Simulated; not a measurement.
Reaction (cleavage of the B–B bond): `CBBN` + PH₃ → `CBP` + `BN`

Calculated with an electronic-structure code (gas phase, PBE0-D4/def2-TZVP geometries, no zero-point term in ΔE). CCSD(T)/CBS is the MP2 limit (def2-TZVPP, def2-QZVPP) plus CCSD(T) − MP2 in def2-TZVPP, frozen cores. This one scheme is used for every species. DFT in def2-TZVPP. One conformer a species, not always the lowest.

```
             level  ΔE (kJ/mol)
       LDA (SPW92)        -57.5
           BLYP-D4        -54.8
        r2SCANh-D4        -58.1
            B2PLYP        -56.5
            r2SCAN        -58.4
           r2SCAN0        -57.8
             BHLYP        -53.1
SCS-MP2/def2-QZVPP        -57.7
```

(1) What does CCSD(T)/CBS give? (An estimate is asked.)

Largest T1 diagnostic among the species: 0.015.

Results:

(1) Computed: -56.5 kJ/mol. The listed levels differ from it by -1.0, 1.7, -1.6, 0.0, -1.9, -1.3, 3.4, -1.2 kJ/mol.

In def2-TZVPP, CCSD(T) changes the Hartree–Fock value by −4.1 kJ/mol (the triples alone add −2.5 kJ/mol) and MP2 changes it by −9.8 kJ/mol. Leaving LDA and LC-ωPBE aside and taking each functional with its dispersion term where it has one, the values, not all of them listed here, spread over 5.5 kJ/mol, from r2SCAN-D4 to CAM-B3LYP-D4.

CCSD(T)/CBS has its own doubt, a few kJ/mol and more with outer-core shells, so smaller differences from it don't rank the levels.

Wall times of runs on species here (4 to 11 atoms): PBE0-D4/def2-TZVPP single point (4 runs), 0.65 to 2.9 s each; r2SCANh-D4/def2-TZVPP single point (4 runs), 1.1 to 4.9 s each; CCSD(T)/def2-TZVPP single point (4 runs), 1 to 98 s each; PBE0-D4/def2-TZVP vibrational analysis (4 runs), 8.5 s to 2.1 min each. They ran on 2 threads of Arm Neoverse V2 or Intel Xeon Platinum 8375C (where recorded). Some hosts were shared, and the program was a development build.
